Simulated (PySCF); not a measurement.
Isomers of C7H13O2P.

All values: PBE0/pcSseg-1 (PySCF) at GFN2-xTB geometries, gas phase, one conformer each.

Question: Rank by the lowest Hirshfeld charge on any atom, highest value first.
A. `[CH3:1]/[CH:2]=[CH:3]/[P:4]1(=[O:5])[CH2:6][CH2:7][O:8][CH2:9][CH2:10]1` with C2–C3–P4–O5 0°, C3–P4–C6–C7 165°, P4–C6–C7–O8 -63°, C6–C7–O8–C9 70°, C7–O8–C9–C10 -70°
B. `[CH2:1]=[CH:2][P@@:3]1(=[O:4])[CH2:5][CH2:6][CH2:7][C@@H:8]1[O:9][CH3:10]` with C1–C2–P3–O4 1°, C7–C8–O9–C10 167°, C2–P3–C5–C6 120°, P3–C5–C6–C7 -38°, C5–C6–C7–C8 54°, C6–C7–C8–O9 76°
C. `[CH3:1][C:2](=[O:3])[CH2:4][P:5]1[CH2:6][CH2:7][O:8][CH2:9][CH2:10]1` with C1–C2–C4–P5 77°, C2–C4–P5–C6 71°, C4–P5–C6–C7 156°, P5–C6–C7–O8 -64°, C6–C7–O8–C9 65°, C7–O8–C9–C10 -66°

Answer: C (-0.240 e), B (-0.384 e), A (-0.399 e).

Question: Rank by LUMO energy, lowest first.
A. `[CH2:1]=[CH:2][C@@H:3]1[CH2:4][P@@:5]1(=[O:6])[CH2:7][CH2:8][O:9][CH3:10]` with C1–C2–C3–C4 31°, C4–P5–C7–C8 -103°, P5–C7–C8–O9 39°, C7–C8–O9–C10 -163°
B. `[CH3:1][CH2:2][P@@:3](=[O:4])([OH:5])[C:6]1=[CH:7][CH2:8][CH2:9][CH2:10]1` with C1–C2–P3–O4 64°, C2–P3–O5–H -133°, C2–P3–C6–C7 122°, C6–C7–C8–C9 -12°, C7–C8–C9–C10 19°, C8–C9–C10–C6 -19°, P3–C6–C10–C9 -168°
C. `[CH3:1][C:2](=[O:3])[CH2:4][P:5]1[CH2:6][CH2:7][O:8][CH2:9][CH2:10]1` with C1–C2–C4–P5 77°, C2–C4–P5–C6 71°, C4–P5–C6–C7 156°, P5–C6–C7–O8 -64°, C6–C7–O8–C9 65°, C7–O8–C9–C10 -66°
D. `[O:1]=[P:2]1([CH:3]2[CH2:4][CH2:5]2)[CH2:6][CH2:7][O:8][CH2:9][CH2:10]1` with O1–P2–C3–C4 -33°, P2–C3–C4–C5 106°, O1–P2–C6–C7 67°, P2–C6–C7–O8 63°, C6–C7–O8–C9 -70°
E. `[CH2:1]=[CH:2][P@:3](=[O:4])([CH2:5][CH3:6])[CH2:7][C:8]([CH3:9])=[O:10]` with C1–C2–P3–O4 3°, C2–P3–C5–C6 73°, C2–P3–C7–C8 179°, P3–C7–C8–C9 89°
F. `[CH3:1][CH2:2][P@@:3]1(=[O:4])[CH2:5][CH:6]=[C:7]([O:8][CH3:9])[CH2:10]1` with C1–C2–P3–O4 52°, C6–C7–O8–C9 -1°, C2–P3–C5–C6 85°, P3–C5–C6–C7 18°, C6–C7–C10–P3 -17°, C2–P3–C10–C7 -85°

Answer: E (-0.91 eV), C (-0.55 eV), B (-0.30 eV), A (0.44 eV), F (0.64 eV), D (1.02 eV).

Question: Rank by HOMO–LUMO gap, highest first.
A. `[CH2:1]=[CH:2][P@@:3]1(=[O:4])[CH2:5][CH2:6][CH2:7][C@@H:8]1[O:9][CH3:10]` with C1–C2–P3–O4 1°, C7–C8–O9–C10 167°, C2–P3–C5–C6 120°, P3–C5–C6–C7 -38°, C5–C6–C7–C8 54°, C6–C7–C8–O9 76°
B. `[O:1]=[P:2]1([CH:3]2[CH2:4][CH2:5]2)[CH2:6][CH2:7][O:8][CH2:9][CH2:10]1` with O1–P2–C3–C4 -33°, P2–C3–C4–C5 106°, O1–P2–C6–C7 67°, P2–C6–C7–O8 63°, C6–C7–O8–C9 -70°
C. `[CH3:1]/[CH:2]=[CH:3]/[P@:4](=[O:5])([OH:6])[CH:7]1[CH2:8][CH2:9][CH2:10]1` with C2–C3–P4–O5 1°, C3–P4–O6–H 112°, C3–P4–C7–C8 -169°, P4–C7–C8–C9 100°, C7–C8–C9–C10 12°, C8–C9–C10–C7 -12°, P4–C7–C10–C9 -100°
D. `[CH2:1]=[CH:2][P@:3](=[O:4])([CH2:5][CH3:6])[CH2:7][C:8]([CH3:9])=[O:10]` with C1–C2–P3–O4 3°, C2–P3–C5–C6 73°, C2–P3–C7–C8 179°, P3–C7–C8–C9 89°
E. `[CH3:1][CH2:2][P@@:3](=[O:4])([OH:5])[C:6]1=[CH:7][CH2:8][CH2:9][CH2:10]1` with C1–C2–P3–O4 64°, C2–P3–O5–H -133°, C2–P3–C6–C7 122°, C6–C7–C8–C9 -12°, C7–C8–C9–C10 19°, C8–C9–C10–C6 -19°, P3–C6–C10–C9 -168°
F. `[CH2:1]=[CH:2][CH2:3][P@@:4]([CH3:5])(=[O:6])[CH2:7][C:8]([CH3:9])=[O:10]` with C1–C2–C3–P4 97°, C2–C3–P4–C5 49°, C3–P4–C7–C8 -69°, P4–C7–C8–C9 -88°

Answer: B (8.47 eV), C (7.28 eV), E (7.13 eV), F (6.63 eV), D (6.40 eV), A (6.15 eV).

All values together:

| SMILES | μ (D) | HOMO (eV) | LUMO (eV) | lowest IAO charge (e) | highest IAO charge (e) | lowest Hirshfeld charge (e) | highest Hirshfeld charge (e) |
| --- | --- | --- | --- | --- | --- | --- | --- |
| C=CP(CCC)C(=O)OC | 1.51 | -6.64 | -0.28 | -0.457 (O) | +0.491 (P) | -0.245 (O) | +0.169 (P) |
| C/C=C/P1(=O)CCOCC1 | 3.24 | -7.43 | -0.37 | -0.936 (O) | +1.520 (P) | -0.399 (O) | +0.421 (P) |
| C=C[P@](=O)(CC)CC(C)=O | 3.53 | -7.31 | -0.91 | -0.927 (O) | +1.519 (P) | -0.376 (O) | +0.443 (P) |
| C/C=C/[P@](=O)(O)C1CCC1 | 2.45 | -7.67 | -0.39 | -0.926 (O) | +1.689 (P) | -0.391 (O) | +0.469 (P) |
| C=C[P@@]1(=O)CCC[C@@H]1OC | 3.67 | -6.77 | -0.62 | -0.913 (O) | +1.466 (P) | -0.384 (O) | +0.421 (P) |
| CC[P@@]1(=O)CC=C(OC)C1 | 4.77 | -6.71 | 0.64 | -0.918 (O) | +1.518 (P) | -0.407 (O) | +0.442 (P) |
| C=C[C@@H]1C[P@@]1(=O)CCOC | 4.07 | -6.26 | 0.44 | -0.891 (O) | +1.487 (P) | -0.381 (O) | +0.403 (P) |
| CC[P@@](=O)(O)C1=CCCC1 | 2.91 | -7.43 | -0.30 | -0.925 (O) | +1.697 (P) | -0.407 (O) | +0.470 (P) |
| CC(=O)CP1CCOCC1 | 2.72 | -7.02 | -0.55 | -0.486 (C) | +0.469 (P) | -0.240 (O) | +0.165 (C) |
| O=P1(C2CC2)CCOCC1 | 3.04 | -7.45 | 1.02 | -0.935 (O) | +1.519 (P) | -0.393 (O) | +0.431 (P) |
| COCP1CCC(=O)CC1 | 2.99 | -6.96 | -0.45 | -0.440 (C) | +0.492 (P) | -0.240 (O) | +0.169 (C) |
| C=CC[P@@](C)(=O)CC(C)=O | 3.66 | -7.30 | -0.67 | -0.930 (O) | +1.531 (P) | -0.394 (O) | +0.448 (P) |

Conformers: `[CH2:1]=[CH:2][P:3]([CH2:4][CH2:5][CH3:6])[C:7](=[O:8])[O:9][CH3:10]` with C1–C2–P3–C4 29°, C2–P3–C4–C5 -98°, P3–C4–C5–C6 -65°, C2–P3–C7–O8 -129°, P3–C7–O9–C10 176°; `[CH3:1]/[CH:2]=[CH:3]/[P:4]1(=[O:5])[CH2:6][CH2:7][O:8][CH2:9][CH2:10]1` with C2–C3–P4–O5 0°, C3–P4–C6–C7 165°, P4–C6–C7–O8 -63°, C6–C7–O8–C9 70°, C7–O8–C9–C10 -70°; `[CH2:1]=[CH:2][P@:3](=[O:4])([CH2:5][CH3:6])[CH2:7][C:8]([CH3:9])=[O:10]` with C1–C2–P3–O4 3°, C2–P3–C5–C6 73°, C2–P3–C7–C8 179°, P3–C7–C8–C9 89°; `[CH3:1]/[CH:2]=[CH:3]/[P@:4](=[O:5])([OH:6])[CH:7]1[CH2:8][CH2:9][CH2:10]1` with C2–C3–P4–O5 1°, C3–P4–O6–H 112°, C3–P4–C7–C8 -169°, P4–C7–C8–C9 100°, C7–C8–C9–C10 12°, C8–C9–C10–C7 -12°, P4–C7–C10–C9 -100°; `[CH2:1]=[CH:2][P@@:3]1(=[O:4])[CH2:5][CH2:6][CH2:7][C@@H:8]1[O:9][CH3:10]` with C1–C2–P3–O4 1°, C7–C8–O9–C10 167°, C2–P3–C5–C6 120°, P3–C5–C6–C7 -38°, C5–C6–C7–C8 54°, C6–C7–C8–O9 76°; `[CH3:1][CH2:2][P@@:3]1(=[O:4])[CH2:5][CH:6]=[C:7]([O:8][CH3:9])[CH2:10]1` with C1–C2–P3–O4 52°, C6–C7–O8–C9 -1°, C2–P3–C5–C6 85°, P3–C5–C6–C7 18°, C6–C7–C10–P3 -17°, C2–P3–C10–C7 -85°; `[CH2:1]=[CH:2][C@@H:3]1[CH2:4][P@@:5]1(=[O:6])[CH2:7][CH2:8][O:9][CH3:10]` with C1–C2–C3–C4 31°, C4–P5–C7–C8 -103°, P5–C7–C8–O9 39°, C7–C8–O9–C10 -163°; `[CH3:1][CH2:2][P@@:3](=[O:4])([OH:5])[C:6]1=[CH:7][CH2:8][CH2:9][CH2:10]1` with C1–C2–P3–O4 64°, C2–P3–O5–H -133°, C2–P3–C6–C7 122°, C6–C7–C8–C9 -12°, C7–C8–C9–C10 19°, C8–C9–C10–C6 -19°, P3–C6–C10–C9 -168°; `[CH3:1][C:2](=[O:3])[CH2:4][P:5]1[CH2:6][CH2:7][O:8][CH2:9][CH2:10]1` with C1–C2–C4–P5 77°, C2–C4–P5–C6 71°, C4–P5–C6–C7 156°, P5–C6–C7–O8 -64°, C6–C7–O8–C9 65°, C7–O8–C9–C10 -66°; `[O:1]=[P:2]1([CH:3]2[CH2:4][CH2:5]2)[CH2:6][CH2:7][O:8][CH2:9][CH2:10]1` with O1–P2–C3–C4 -33°, P2–C3–C4–C5 106°, O1–P2–C6–C7 67°, P2–C6–C7–O8 63°, C6–C7–O8–C9 -70°; `[CH3:1][O:2][CH2:3][P:4]1[CH2:5][CH2:6][C:7](=[O:8])[CH2:9][CH2:10]1` with C1–O2–C3–P4 -174°, O2–C3–P4–C5 -167°, C3–P4–C5–C6 159°, P4–C5–C6–C7 -64°, C5–C6–C7–O8 -116°, C6–C7–C9–C10 -63°; `[CH2:1]=[CH:2][CH2:3][P@@:4]([CH3:5])(=[O:6])[CH2:7][C:8]([CH3:9])=[O:10]` with C1–C2–C3–P4 97°, C2–C3–P4–C5 49°, C3–P4–C7–C8 -69°, P4–C7–C8–C9 -88°.

Run times: 12 timed runs behind this (PBE0/pcSseg-1 NMR shielding; inputs of 23 atoms) needed 53 s to 4 min of wall time each (median 74 s), on one thread of various Arm Neoverse and Intel Xeon processors (where recorded). Some hosts were shared with other jobs.
